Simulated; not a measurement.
Reactions of CH$_{4}$ClFGeO (`C[O][GeH]([F])[Cl]`).

Calculated with an electronic-structure code (gas phase, PBE0-D4/def2-TZVP geometries, no zero-point term in ΔE). CCSD(T)/CBS adds triple-zeta CCSD(T) − MP2 to the extrapolated MP2 energy (def2 sets, frozen cores). This one scheme is used for every species. def2 core potentials past Kr. For Br, Ge, I, Mo, Se outer-core shells are correlated without core-valence functions, which leaves a few kJ/mol of doubt a bond. Scalar relativity is left out up to krypton. Each species was taken in one conformer, which may not be the lowest.

```csv
reaction,HF/CBS(def2) (kcal/mol),CCSD(T)/CBS(def2) (kcal/mol)
`C[O][GeH]([F])[Cl]` + `[O]=[Mo]([OH])([OH])([OH])[Cl]` → `C[O][GeH]([OH])[F]` + `[O]=[Mo]([OH])([OH])([Cl])[Cl]`,1.5,-1.1
`C[O][GeH]([F])[Cl]` + `N#[C][AlH][Cl]` → `N#[C][GeH]([F])[Cl]` + `C[O][AlH][Cl]`,-8.9,-9.2
`C[O][GeH]([F])[Cl]` + `C=C(N)NC` → `C[NH][GeH]([F])[Cl]` + `C=C(N)OC`,5.2,4.8
`C[O][GeH]([F])[Cl]` + `OCB(O)O` → `C[O][Ge]([OH])([F])[Cl]` + `CB(O)O`,-29.9,-30.2
`C[O][GeH]([F])[Cl]` + `OC(F)([SiH3])[SeH]` → `C[O][Ge]([F])([Cl])[SeH]` + `OC(F)[SiH3]`,-29.5,-25.9
`C[O][GeH]([F])[Cl]` + `O=C=NCF` → `O=C=[N][GeH]([F])[Cl]` + `COCF`,-8.9,-6.9
`C[O][GeH]([F])[Cl]` + `BrCBr` → `C[O][GeH2][Cl]` + `FC(Br)Br`,42.1,39.4
`C[O][GeH]([F])[Cl]` + HI → `[F][GeH]([Cl])[I]` + CH₃OH,-7.7,-9.2
`C[O][GeH]([F])[Cl]` + `CCCNC` → `C[NH][GeH]([Cl])[O]C` + `CCCF`,14.1,13.7
`C[O][GeH]([F])[Cl]` + `CSC=N` → `C[O][GeH]([F])[S]C` + `N=CCl`,16.5,14.0
```

Largest T1 diagnostic: 0.024, for `[O]=[Mo]([OH])([OH])([OH])[Cl]`.

Wall times of runs on species here (2 to 16 atoms): PBE0-D4/def2-TZVP relaxation (30 runs), 2 s to 1.8 min each on 2 to 4 threads, plus one NVIDIA H100 GPU for 8 of the runs; PBE0-D4/def2-TZVP vibrational analysis (22 runs), 3.6 s to 3.6 min each on 2 to 4 threads, plus one NVIDIA H100 GPU for one of the runs. They ran on various AMD EPYC, Arm Neoverse and Intel Xeon processors (where recorded). Some hosts and some GPUs were shared with other jobs. The program was a development build.
